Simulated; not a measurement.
Species: Ts. Configuration: [Rn] 5f14 6d10 7s2 7p5 (a chosen configuration; the ground configuration is not known). Method: Dirac Kohn-Sham, Wu-Cohen GGA, spin-unpolarised, spherical densities, finite nucleus; open shells are shared between the two j in proportion to 2j + 1; Fermi nuclear charge, rms radius 6.13 fm (estimated from 0.836 A^(1/3) + 0.57 fm); computed with a radial shooting solver on a logarithmic mesh with Libxc functionals.

Unscreened Slater integrals over Kohn-Sham orbitals (cm^-1). Large and small components are both included.

F0(7p3/2,7p3/2): 63482
F2(7p3/2,7p3/2): 34090
F0(7p3/2,7p1/2): 72655
G2(7p3/2,7p1/2): 30272
F0(7p3/2,7s1/2): 75528
G1(7p3/2,7s1/2): 29420
F0(7p3/2,6d5/2): 78901
F2(7p3/2,6d5/2): 24877
G1(7p3/2,6d5/2): 8961.7
G3(7p3/2,6d5/2): 7591.1
F0(7p1/2,7p1/2): 89702
F0(7p1/2,7s1/2): 96206
G1(7p1/2,7s1/2): 64876
F0(7p1/2,6d5/2): 105000
G3(7p1/2,6d5/2): 24284
F0(7s1/2,7s1/2): 104730
F0(7s1/2,6d5/2): 117440
G2(7s1/2,6d5/2): 41038
F0(6d5/2,6d5/2): 141730
F2(6d5/2,6d5/2): 76268
F4(6d5/2,6d5/2): 51758

Timing: the calculation behind this took 0.29 s on one thread (processor not recorded).
